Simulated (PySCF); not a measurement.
PySCF input (HF/def2-TZVPD):

```python
from pyscf import gto, scf, dft

mol = gto.M(
    atom='''
    Se    0.18675409   -0.10892670    0.29877259
    F     0.34359092    1.28005317   -0.63785983
    F    -0.95744674   -0.92329429   -0.62791672
    H    -0.82493681    0.49267803    1.23372097
    ''',
    basis='def2-tzvpd',
    charge=1,
    spin=0,
    verbose=4,
)

mf = scf.RHF(mol).density_fit(auxbasis='def2-universal-jkfit')
mf.conv_tol = 1e-9
mf.max_cycle = 100
mf.max_memory = 1500
mf.kernel()
if not mf.converged:
    mf = mf.newton()
    mf.kernel(mf.make_rdm1())
mf.analyze()
```

Output:

```
PySCF version 2.14.0

[INPUT] verbose = 4
[INPUT] num. atoms = 4
[INPUT] num. electrons = 52
[INPUT] charge = 1
[INPUT] spin (= nelec alpha-beta = 2S) = 0
[INPUT] symmetry False subgroup None
[INPUT] Mole.unit = angstrom
[INPUT] Symbol           X                Y                Z      unit          X                Y                Z       unit  Magmom
[INPUT]  1 Se     0.186754090000  -0.108926700000   0.298772590000 AA    0.352914082742  -0.205841630653   0.564598368627 Bohr   0.0
[INPUT]  2 F      0.343590920000   1.280053170000  -0.637859830000 AA    0.649292737687   2.418949916181  -1.205380384562 Bohr   0.0
[INPUT]  3 F     -0.957446740000  -0.923294290000  -0.627916720000 AA   -1.809312117458  -1.744773340475  -1.186590629835 Bohr   0.0
[INPUT]  4 H     -0.824936810000   0.492678030000   1.233720970000 AA   -1.558904640972   0.931026544290   2.331394747433 Bohr   0.0

nuclear repulsion = 225.260203978125
number of shells = 52
number of NR pGTOs = 233
number of NR cGTOs = 146
basis = def2-tzvpd
ecp = {}

******** <class 'pyscf.df.df_jk.DFRHF'> ********
method = DFRHF
initial guess = minao
damping factor = 0
level_shift factor = 0
DIIS = <class 'pyscf.scf.diis.CDIIS'>
diis_start_cycle = 1
diis_space = 8
diis_damp = 0
SCF conv_tol = 1e-09
SCF conv_tol_grad = None
SCF max_cycles = 100
direct_scf = False
Set gradient conv threshold to 3.16228e-05
Initial guess from minao.
******** <class 'pyscf.df.df.DF'> ********
auxbasis = def2-universal-jkfit
init E= -2598.70375290491
  HOMO = -0.373938163068814  LUMO = -0.0540976973488239  gap/eV = 8.70330
cycle= 1 E= -2598.87952942848  delta_E= -0.176  |g|= 0.798  |ddm|= 1.67
  HOMO = -0.826285596243411  LUMO = -0.295957125977047  gap/eV = 14.43097
cycle= 2 E= -2598.98238639255  delta_E= -0.103  |g|= 0.534  |ddm|= 0.884
  HOMO = -0.799714532202636  LUMO = -0.235155118527367  gap/eV = 15.36244
cycle= 3 E= -2599.01900784614  delta_E= -0.0366  |g|= 0.0736  |ddm|= 0.277
  HOMO = -0.781522774573304  LUMO = -0.211583210706464  gap/eV = 15.50885
cycle= 4 E= -2599.02021301075  delta_E= -0.00121  |g|= 0.0213  |ddm|= 0.0679
  HOMO = -0.78196726470982  LUMO = -0.209846414615211  gap/eV = 15.56820
cycle= 5 E= -2599.02040480121  delta_E= -0.000192  |g|= 0.0079  |ddm|= 0.026
  HOMO = -0.782074158884797  LUMO = -0.209685245433997  gap/eV = 15.57550
cycle= 6 E= -2599.02043940801  delta_E= -3.46e-05  |g|= 0.0031  |ddm|= 0.0117
  HOMO = -0.782172687053858  LUMO = -0.20976533609255  gap/eV = 15.57600
cycle= 7 E= -2599.02044682278  delta_E= -7.41e-06  |g|= 0.000884  |ddm|= 0.00619
  HOMO = -0.78203498906133  LUMO = -0.209644643466214  gap/eV = 15.57553
cycle= 8 E= -2599.02044741388  delta_E= -5.91e-07  |g|= 0.00017  |ddm|= 0.00197
  HOMO = -0.7820071547265  LUMO = -0.209647197999597  gap/eV = 15.57471
cycle= 9 E= -2599.02044743565  delta_E= -2.18e-08  |g|= 5.39e-05  |ddm|= 0.000313
  HOMO = -0.782002226585995  LUMO = -0.20964541954724  gap/eV = 15.57462
cycle= 10 E= -2599.02044743801  delta_E= -2.36e-09  |g|= 1.94e-05  |ddm|= 0.000101
[...]
cycle= 11 E= -2599.02044743835  delta_E= -3.46e-10  |g|= 5.88e-06  |ddm|= 4.36e-05
  HOMO = -0.782002800060468  LUMO = -0.209646733378148  gap/eV = 15.57460
Extra cycle  E= -2599.02044743838  delta_E= -2.32e-11  |g|= 3.18e-06  |ddm|= 7.2e-06
converged SCF energy = -2599.02044743838
**** SCF Summaries ****
Total Energy =                       -2599.020447438376323
Nuclear Repulsion Energy =             225.260203978125077
One-electron Energy =                -4053.397202166933312
Two-electron Energy =                 1229.116550750431770
Two-electron Coulomb Energy =         1334.900171533457296
DFT Exchange-Correlation Energy =     -105.783620783025526
HOMO-LUMO gap [eV] =                    15.574601871381478
**** MO energy ****
MO #1   energy= -461.316072517485  occ= 2
MO #2   energy= -61.110799227474   occ= 2
MO #3   energy= -54.7122434053717  occ= 2
MO #4   energy= -54.7116654155698  occ= 2
MO #5   energy= -54.7101902463572  occ= 2
MO #6   energy= -26.6074237322729  occ= 2
MO #7   energy= -26.6074131208212  occ= 2
MO #8   energy= -9.37387634239619  occ= 2
MO #9   energy= -7.10681451275818  occ= 2
MO #10  energy= -7.10483298211727  occ= 2
MO #11  energy= -7.09849729592825  occ= 2
MO #12  energy= -3.1012797258229   occ= 2
MO #13  energy= -3.09916956313862  occ= 2
MO #14  energy= -3.09029181860538  occ= 2
MO #15  energy= -3.088670496802    occ= 2
MO #16  energy= -3.08549697659181  occ= 2
MO #17  energy= -1.91579255143347  occ= 2
MO #18  energy= -1.87968663453456  occ= 2
MO #19  energy= -1.26976809504573  occ= 2
MO #20  energy= -1.01622218375908  occ= 2
MO #21  energy= -1.01157464600519  occ= 2
MO #22  energy= -0.995539018228757 occ= 2
MO #23  energy= -0.955047370249395 occ= 2
MO #24  energy= -0.926230689363883 occ= 2
MO #25  energy= -0.905461083639993 occ= 2
MO #26  energy= -0.782002800060468 occ= 2
MO #27  energy= -0.209646733378148 occ= 0
MO #28  energy= -0.19594798135557  occ= 0
MO #29  energy= -0.131874029243267 occ= 0
MO #30  energy= -0.0816067067816357 occ= 0
MO #31  energy= -0.0603680538878577 occ= 0
MO #32  energy= -0.0577449807028262 occ= 0
MO #33  energy= -0.0491929756930669 occ= 0
MO #34  energy= -0.0090505595878056 occ= 0
MO #35  energy= -0.00595780475153851 occ= 0
MO #36  energy= -0.000541751088352554 occ= 0
MO #37  energy= 0.0192140889230028 occ= 0
MO #38  energy= 0.0444026873897436 occ= 0
MO #39  energy= 0.0630219394664361 occ= 0
MO #40  energy= 0.0701160021972558 occ= 0
MO #41  energy= 0.0707022325221869 occ= 0
MO #42  energy= 0.0787246777731108 occ= 0
MO #43  energy= 0.0809974549814617 occ= 0
MO #44  energy= 0.0902287183997265 occ= 0
MO #45  energy= 0.10459811675032   occ= 0
MO #46  energy= 0.12967456212414   occ= 0
MO #47  energy= 0.134677420371898  occ= 0
MO #48  energy= 0.184824449196208  occ= 0
MO #49  energy= 0.245695858107775  occ= 0
MO #50  energy= 0.253499562318904  occ= 0
MO #51  energy= 0.28045574801331   occ= 0
MO #52  energy= 0.28740168169269   occ= 0
MO #53  energy= 0.316950652670035  occ= 0
MO #54  energy= 0.323036295295379  occ= 0
MO #55  energy= 0.333138546092211  occ= 0
MO #56  energy= 0.380215846981585  occ= 0
MO #57  energy= 0.395920772275455  occ= 0
MO #58  energy= 0.441649385477198  occ= 0
MO #59  energy= 0.480962948156599  occ= 0
MO #60  energy= 0.517837923090187  occ= 0
MO #61  energy= 0.53013564264602   occ= 0
MO #62  energy= 0.54198329276831   occ= 0
MO #63  energy= 0.543288642365103  occ= 0
MO #64  energy= 0.571670549415585  occ= 0
MO #65  energy= 0.598625680556196  occ= 0
MO #66  energy= 0.600528009660969  occ= 0
MO #67  energy= 0.612305211538865  occ= 0
MO #68  energy= 0.66356952928571   occ= 0
MO #69  energy= 0.748186187205092  occ= 0
MO #70  energy= 0.792578709593556  occ= 0
MO #71  energy= 0.863813905888961  occ= 0
MO #72  energy= 0.935588099560847  occ= 0
MO #73  energy= 0.939189216149061  occ= 0
MO #74  energy= 1.02773575461864   occ= 0
MO #75  energy= 1.04456716412461   occ= 0
MO #76  energy= 1.14336321115683   occ= 0
MO #77  energy= 1.16015310678724   occ= 0
MO #78  energy= 1.16566354005304   occ= 0
MO #79  energy= 1.17577529989463   occ= 0
MO #80  energy= 1.17749027810724   occ= 0
MO #81  energy= 1.21705287676316   occ= 0
MO #82  energy= 1.23610745476385   occ= 0
MO #83  energy= 1.30332727027709   occ= 0
MO #84  energy= 1.33824678617424   occ= 0
MO #85  energy= 1.40095055226553   occ= 0
MO #86  energy= 1.4885183832528    occ= 0
MO #87  energy= 1.49746811513147   occ= 0
MO #88  energy= 1.51291314561999   occ= 0
MO #89  energy= 1.59109638473072   occ= 0
MO #90  energy= 1.62493272158736   occ= 0
MO #91  energy= 1.90244908582921   occ= 0
MO #92  energy= 1.93317716225846   occ= 0
MO #93  energy= 1.98134054102324   occ= 0
MO #94  energy= 2.02733058593142   occ= 0
MO #95  energy= 2.27736046731352   occ= 0
MO #96  energy= 2.29195489700447   occ= 0
MO #97  energy= 2.29455762266534   occ= 0
MO #98  energy= 2.30519957343294   occ= 0
MO #99  energy= 2.39454572637986   occ= 0
MO #100 energy= 2.47642902094792   occ= 0
MO #101 energy= 2.55324150014677   occ= 0
MO #102 energy= 2.5939053393364    occ= 0
MO #103 energy= 2.61380486350845   occ= 0
MO #104 energy= 2.86182575496349   occ= 0
MO #105 energy= 2.95548564160061   occ= 0
MO #106 energy= 3.04645589515058   occ= 0
MO #107 energy= 3.44829780925039   occ= 0
[...]
```

It need not be the lowest isomer of its formula.
